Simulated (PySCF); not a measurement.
```xyz
3
charge -1 multiplicity 1, angstrom
At    0.0000    0.0000    0.0000
I     2.9984    0.0000    0.0000
I    -2.9984    0.0000    0.0000
```

Method: PBE0/[At def2-TZVPD with ECP60, I def2-TZVPD with ECP28], scalar-relativistic core potentials, density fitting, no spin–orbit coupling, PySCF.

This geometry of [AtI2]- is a stationary point at this level.

What is the point group?

D∞h.

Is it a minimum?

Yes: all harmonic wavenumbers are real, though the softest, 49 cm⁻¹, leaves little margin.

List the harmonic modes with their infrared intensities.


```tsv
symmetry	ω (cm⁻¹)	IR (km/mol, summed over degenerate members)
πu	49	0.7
σg+	115	0.0
σu+	129	82.3
```

Give the atomic charges and bond orders.


```csv
atom,Mulliken,Löwdin,polar tensor,Mayer order to At1
At1,0.12,-0.14,0.72,–
"I2,3",-0.56,-0.43,-0.86,0.50
```

In D∞h the vibrations span πu + σg+ + σu+. The σg+ mode carries no infrared intensity, as symmetry demands. With a centre of inversion only u modes can be infrared active and only g modes Raman active.

This need not be the most stable arrangement of these atoms. The lowest empty level of this anion is unbound, so it and the gap depend on the basis. With an element this heavy the missing spin–orbit coupling can shift these numbers.

Time and hardware: the PySCF run behind this (3 atoms in its input) needed 71 s (wall time) on 8 threads (processor not recorded).
